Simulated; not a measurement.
Cost and result for the atomization energy of `C=CB(C)C` (14 atoms, 13 bonds).

Cartesian coordinates in Å:
```
C 0.701 0.784 -1.972
C -0.289 0.679 -1.084
B -0.174 -0.081 0.272
C 1.139 -0.810 0.720
C -1.434 -0.101 1.208
H 1.672 0.331 -1.795
H 0.592 1.322 -2.910
H -1.233 1.163 -1.340
H 0.915 -1.866 0.918
H 1.464 -0.408 1.688
H 1.984 -0.766 0.032
H -1.309 -0.648 2.144
H -1.736 0.927 1.447
H -2.292 -0.527 0.672
```

Total charge 0; spin multiplicity 1. Geometry: relaxed with PBE0-D4/def2-TZVP. It is one conformer, not always the lowest. Program: an electronic-structure code. All runs use 4 threads of a server CPU on a shared host. Times are those of one run each, without the atoms' runs, and a repeat can differ threefold. Electronic energies, without spin–orbit coupling; frozen cores. CCSD(T)/CBS adds CCSD(T) − MP2 in def2-TZVPP to the MP2 limit, and its time is that of the two runs behind it. T1 = 0.010. HSE06 is the plane-wave form, built on full-range PBE exchange.

CCSD(T)/CBS is a level of theory with its own doubt, some kJ/mol a heavy atom from the limit and from the frozen cores, so smaller differences don't rank the functionals.

| level | functions | wall time |
| --- | --- | --- |
| LDA (SPW92)/def2-TZVPP | 281 | 1.4 s |
| PBE-D4/def2-TZVPP (with forces) | 281 | 3 s |
| PBE0-D4/def2-TZVPP | 281 | 3.1 s |
| HSE06-D4/def2-TZVPP | 281 | 3.4 s |
| CAM-B3LYP-D4/def2-TZVPP | 281 | 3.6 s |
| r2SCANh-D4/def2-TZVPP | 281 | 5.5 s |
| PBE-QIDH/def2-TZVPP | 281 | 7 s |
| CCSD(T)/def2-SVP | 115 | 7.5 s |
| B97M-V/def2-TZVPP | 281 | 9.5 s |
| ωB97M-V/def2-TZVPP (with forces) | 281 | 13 s |
| MP2/def2-QZVPP | 555 | 39 s |
| CCSD(T)/def2-TZVPP | 281 | 3.7 min |
| CCSD(T)/CBS(def2) | – | 4.4 min |

**Question.** What atomization energy does each give, and how far from CCSD(T)/CBS? (Estimate.)

**Answer.** The program gave:
```csv
level,atomization (kJ/mol),difference from CCSD(T)/CBS,per bond
LDA (SPW92)/def2-TZVPP,6375.8,736.4,56.6
PBE-D4/def2-TZVPP (with forces),5762.6,123.2,9.5
PBE0-D4/def2-TZVPP,5700.2,60.8,4.7
HSE06-D4/def2-TZVPP,5703.7,64.3,4.9
CAM-B3LYP-D4/def2-TZVPP,5689.1,49.7,3.8
r2SCANh-D4/def2-TZVPP,5661.0,21.6,1.7
PBE-QIDH/def2-TZVPP,5653.9,14.5,1.1
CCSD(T)/def2-SVP,5440.9,-198.5,-15.3
B97M-V/def2-TZVPP,5683.4,44.0,3.4
ωB97M-V/def2-TZVPP (with forces),5673.0,33.6,2.6
MP2/def2-QZVPP,5653.4,14.0,1.1
CCSD(T)/def2-TZVPP,5527.5,-111.9,-8.6
CCSD(T)/CBS(def2),5639.4,0.0,0.0
```

In def2-TZVPP, CCSD(T) changes the Hartree–Fock value by +1173.3 kJ/mol (the triples alone add +66.2 kJ/mol) and MP2 changes it by +1233.6 kJ/mol; breaking electron pairs costs correlation energy, which Hartree–Fock lacks. From PBE to PBE0 (25 % exact exchange), in def2-TZVPP and without D4, the atomization energy moves by −58.6 kJ/mol: exact exchange takes away binding that semilocal exchange gives to molecules. The D4 term adds +38.6 kJ/mol with B3LYP and +20.5 kJ/mol with PBE0; it sums over pairs of atoms, weighted by their polarisabilities, and B3LYP, whose exchange is more repulsive, gets the larger term.

B3LYP here is the variant with VWN-RPA as its local correlation; programs differ in this.

Hardware used for the timed runs behind this: 2 to 4 threads of Arm Neoverse V2 (where recorded). Some machines were shared with other jobs. The program was a development build.
